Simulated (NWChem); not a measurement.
GaNH₆O₂; SMILES of its parts N.[OH][GaH][OH]

```xyz
10

Ga     0.1985    -0.1128    -0.3610
H      0.2703    -0.1945    -1.9278
O      1.1615     1.1427     0.5411
H      1.8190     0.7674     1.1332
O     -0.1193    -1.5980     0.6424
H      0.0488    -2.4289     0.1901
N     -1.5841     0.8522     0.1863
H     -2.0749     0.1966     0.7958
H     -2.2268     1.2010    -0.5224
H     -1.2387     1.6305     0.7517
```
Atoms are numbered in this order, from 1.

All runs: NWChem. Medium grid unless said otherwise, to which SCAN and Minnesota functionals are sensitive. All runs use the structure optimised with PBE0/def2-SVP. Hybrids' shares of exact exchange are those that their runs print; pure functionals count as 0. The functionals differ in more than this share.

| row | share of exact exchange | highest occupied level (eV) |
|---|---|---|
| PBE/def2-SVP | 0.00 | -5.46 |
| BP86/def2-SVP | 0.00 | -5.57 |
| B3LYP/def2-SVP | 0.20 | -6.85 |
| MN15/def2-SVP | 0.44 | withheld |
| M06-2X/def2-SVP | 0.54 | -8.73 |

Q: Fit a straight line of the last column on the one before it, predict the withheld value, and compare with the run.

A: 
1. Means of the 4 shown rows: x = 0.185, y = -6.653. Slope Σ(x − x̄)(y − ȳ)/Σ(x − x̄)² = -1.161/0.1947 = -5.965; intercept -5.549.
2. The shown rows scatter about the line by 0.074 (root mean square); the largest residual is -0.11, at B3LYP/def2-SVP.
3. At x = 0.44 (MN15/def2-SVP; inside the shown range) the line gives -8.17.
4. The run gives -7.95, +0.22 from the line, 3.0 times the scatter.
